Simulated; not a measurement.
Values are calculated unless marked as measured or tabulated.
Correlation energies from several functionals, in hartree. Species: N4+ [He] 2s1; Sr [Kr] 5s2; Li [He] 2s1; Ga3+ [Ar] 3d10. Code: a radial shooting solver on a logarithmic mesh with Libxc functionals. Model: non-relativistic Kohn-Sham, PBE, spin-polarised, spherical densities, point nucleus. Every spin shell is full or empty, so the densities are truly spherical. Functionals are evaluated on that one density, not self-consistently.

functional        N4+       Sr         Li     Ga3+
PW92         -0.21464  -3.4411   -0.15072  -2.6247
VWN5         -0.21566  -3.4562   -0.15140  -2.6373
PZ           -0.21383  -3.4395   -0.15009  -2.6205
LYP         -0.074537  -1.8350  -0.053766  -1.3899
OP (B88)    -0.078163  -1.7662  -0.061891  -1.3566
revTPSS     -0.057730  -1.8827  -0.052254  -1.4081
SCAN        -0.055993  -1.8560  -0.045993  -1.3840
B95         -0.077260  -2.2314  -0.054075  -1.6707
Tao-Mo      -0.039802  -1.7687  -0.034623  -1.3236

Cost: 4 timed runs behind this needed 0.14 to 0.29 s of wall time each, on one thread (processor not recorded).
